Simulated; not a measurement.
`[NH2][Zn][O][SiH3]` + `[SiH3][O][Mg][Cl]` → `[SiH3][O][Zn][O][SiH3]` + `[NH2][Mg][Cl]`  (redistribution)

Isolated molecules relaxed with PBE0-D4/def2-TZVP; ΔE leaves out vibrations. CCSD(T)/CBS adds triple-zeta CCSD(T) − MP2 to the extrapolated MP2 energy (def2 sets, frozen cores). Functionals use def2-TZVPP. B3LYP here is the variant with VWN-RPA as its local correlation; programs differ in this. For Mg outer-core shells are correlated without core-valence functions, which leaves a few kJ/mol of doubt a bond. Scalar relativity is left out up to krypton. Each species was taken in one conformer, which may not be the lowest.

`[NH2][Zn][O][SiH3]`:

Cartesian coordinates in Å:
```
N 1.434 -0.913 -2.335
Zn 0.692 -0.119 -0.891
O 0.096 0.809 0.484
Si -0.972 0.772 1.702
H 1.904 -1.791 -2.156
H 0.814 -1.052 -3.122
H -2.345 0.429 1.226
H -0.596 -0.240 2.733
H -1.028 2.106 2.358
```

`[SiH3][O][Mg][Cl]`:

```xyz
7

Si    1.058   -0.028    0.721
O    -0.276    0.007   -0.188
Mg   -1.747    0.045   -1.191
Cl   -3.540    0.092   -2.414
H     1.669   -1.388    0.728
H     2.082    0.928    0.210
H     0.755    0.343    2.134
```

`[SiH3][O][Zn][O][SiH3]`:

```xyz
11

Si   -0.466   -3.053   -0.111
O     0.346   -1.813    0.557
Zn    0.419   -0.065    0.608
O     0.577    1.670    0.780
Si    0.372    3.067   -0.026
H    -1.887   -3.077    0.340
H     0.184   -4.328    0.290
H    -0.468   -2.965   -1.599
H    -1.033    3.221   -0.500
H     0.695    4.200    0.880
H     1.262    3.141   -1.220
```

`[NH2][Mg][Cl]`:

```xyz
5

N    -0.061    0.469   -0.821
Mg    0.061   -0.459    0.803
Cl    0.204   -1.540    2.695
H    -0.372    1.421   -0.943
H     0.169    0.109   -1.734
```

```csv
level,ΔE (eV)
B3LYP,0.59
r2SCANh,0.60
CCSD(T)/def2-SVP,0.49
CCSD/def2-TZVPP,0.55
```

Question: What does CCSD(T)/CBS give? (Estimate.)

Answer: the program gave: +0.59 eV. The listed levels differ from it by 0.00, 0.01, -0.10, -0.04 eV.

Largest T1 diagnostic among the species: 0.015.

Leaving LDA and LC-ωPBE aside and taking each functional with its dispersion term where it has one, the values, not all of them listed here, spread over 0.06 eV, from BHLYP-D4 to r2SCAN-D4. From BLYP to BHLYP (50 % exact exchange), in def2-TZVPP and without D4, ΔE moves by −0.04 eV.

Wall times of runs on species here (5 to 11 atoms): CCSD(T)/def2-SVP single point (2 runs), 0.7 to 4.9 s each on 2 threads; PBE0-D4/def2-TZVPP single point (4 runs), 1.1 to 5.5 s each on 2 to 4 threads, plus one NVIDIA H100 GPU for one of the runs; PBE0-D4/def2-TZVP relaxation (4 runs), 6 s to 2.1 min each on 2 to 4 threads, plus one NVIDIA H100 GPU for one of the runs; PBE0-D4/def2-TZVP vibrational analysis (4 runs), 25 s to 2.7 min each on 2 to 4 threads, plus one NVIDIA H100 GPU for one of the runs. They ran on AMD EPYC 7R13 or Arm Neoverse V1 (where recorded). Some hosts and some GPUs were shared with other jobs. The program was a development build.
